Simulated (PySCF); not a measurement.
Species: C₂H₅NOSi.
SMILES: `C(CO[SiH3])#N`

Computed, not measured: EOM-IP-CCSD/aug-cc-pVDZ in PySCF, restricted Hartree–Fock reference, 9 core orbitals frozen, non-relativistic, gas phase, PBE0-D3(BJ)/def2-SVP geometry.

Hartree–Fock orbital energies give these Koopmans values (eV): HOMO 12.39, HOMO-1 12.97, HOMO-2 13.05, HOMO-3 13.37, HOMO-4 14.67, HOMO-5 14.73, HOMO-6 15.70, HOMO-7 17.73.

Q: What vertical ionisation energies does EOM-IP-CCSD give?

A: 
| leading hole (HF orbital) | Koopmans (eV) | EOM-IP-CCSD (eV) | change (eV) | one-hole share |
| --- | --- | --- | --- | --- |
| HOMO | 12.39 | 11.21 | -1.18 | 0.95 |
| HOMO-3 | 13.37 | 12.15 | -1.22 | 0.95 |
| HOMO-2 | 13.05 | 12.64 | -0.41 | 0.95 |
| HOMO-1 | 12.97 | 12.88 | -0.09 | 0.96 |
| HOMO-4 | 14.67 | 13.06 | -1.61 | 0.93 |
| HOMO-5 | 14.73 | 13.68 | -1.05 | 0.94 |
| HOMO-6 | 15.70 | 13.77 | -1.93 | 0.94 |
| HOMO-7 | 17.73 | 16.41 | -1.32 | 0.93 |

Q: Does the order of the lines follow the orbital energies?

A: No: the HOMO-3 hole (12.15 eV) falls below the HOMO-2 hole (12.64 eV); the HOMO-3 hole (12.15 eV) falls below the HOMO-1 hole (12.88 eV); the HOMO-2 hole (12.64 eV) falls below the HOMO-1 hole (12.88 eV). The corrections run from -1.93 to -0.09 eV, with a mean of -1.10 eV over the 8 lines; no line lies above its Koopmans value. Koopmans values leave out both the relaxation of the orbitals and the change in correlation energy.

Q: At what kinetic energies would He I light (21.22 eV) eject these electrons?

A: 10.01 eV (HOMO), 9.07 eV (HOMO-3), 8.58 eV (HOMO-2), 8.34 eV (HOMO-1), 8.16 eV (HOMO-4), 7.54 eV (HOMO-5), 7.45 eV (HOMO-6), 4.81 eV (HOMO-7).

Lines less than 0.15 eV apart could change places at a higher level. One root was sought for each valence orbital with −ε under 21 eV, eight at most, so deeper holes and satellites are missing; no vibrational structure.

Shape of the structure used: `[N:1]#[C:2][CH2:3][O:4][SiH3:5]`: C2–C3–O4–Si5 179°.

One conformer stands for the species.

Run time: the PySCF run behind this (10 atoms in its input) took 5.8 min (wall time) on one thread of Arm Neoverse V1, with a peak memory of 3 GiB. The host was shared with other jobs, which can slow a run.
